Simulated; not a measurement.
Reactions of `CO[SiH2]BO`.

Computed with an electronic-structure code on PBE0-D4/def2-TZVP structures; ΔE is electronic, products minus reactants. CCSD(T)/CBS is the MP2 limit (def2-TZVPP, def2-QZVPP) plus CCSD(T) − MP2 in def2-TZVPP, frozen cores. This one scheme is used for every species. Functionals use def2-TZVPP. B3LYP here is the variant with VWN-RPA as its local correlation; programs differ in this. For Ga, Ge outer-core shells are correlated without core-valence functions, which leaves a few kJ/mol of doubt a bond. Scalar relativity is left out up to krypton. Each species was taken in one conformer, which may not be the lowest.

```
                                                                    reaction  B3LYP-D4 (kcal/mol)
                               `CO[SiH2]BO` + ethanol → `CCOBO` + `CO[SiH3]`                -38.7
                               `CO[SiH2]BO` + `BCCN` → `CO[SiH2]CN` + `BCBO`                -17.0
               `CO[SiH2]BO` + `C[S][Ge][S]C` → `CS[SiH2]BO` + `C[O][Ge][S]C`                 14.9
                 `CO[SiH2]BO` + `C=CSC[SiH3]` → `CO[SiH2]C[SiH3]` + `C=CSBO`                -34.7
`CO[SiH2]BO` + `O=[CH][Ga]([OH])[OH]` → `O=C[SiH2]BO` + `C[O][Ga]([OH])[OH]`                  6.3
                                       `CO[SiH2]BO` + H₂ → `B[SiH2]OC` + H₂O                 32.5
         `CO[SiH2]BO` + `[SiH3][AlH][Cl]` → `B[SiH2]OC` + `O[SiH2][AlH][Cl]`                 19.3
               `CO[SiH2]BO` + `C[Si](O)(O)F` → `CO[SiH2][Si](O)(O)F` + `CBO`                 -0.9
                         `CO[SiH2]BO` + `C=C(N)S` → `C=C(N)SBO` + `CO[SiH3]`                -26.3
    `CO[SiH2]BO` + `[CH3][AlH][SiH3]` → `CO[SiH2][SiH3]` + `[CH3][AlH][BH]O`                  9.2
```

(1) Give the CCSD(T)/CBS values in the same order. (An estimate is asked.)

Largest T1 diagnostic: 0.017, for `O=C[SiH2]BO`.

Results:

(1) The calculation gave: -38.1, -16.8, 15.0, -35.4, 4.7, 30.7, 18.6, 0.4, -26.7, 9.0 kcal/mol.

Wall times of runs on species here (2 to 15 atoms): PBE0-D4/def2-TZVPP single point (29 runs), 0.05 to 6.5 s each on 2 to 4 threads, plus one NVIDIA H100 GPU for 3 of the runs; PBE0-D4/def2-TZVP vibrational analysis (18 runs), 0.15 s to 2.9 min each on 2 to 4 threads, plus one NVIDIA H100 GPU for 3 of the runs. They ran on various AMD EPYC, Arm Neoverse and Intel Xeon processors (where recorded). Some hosts and some GPUs were shared, and the program was a development build.
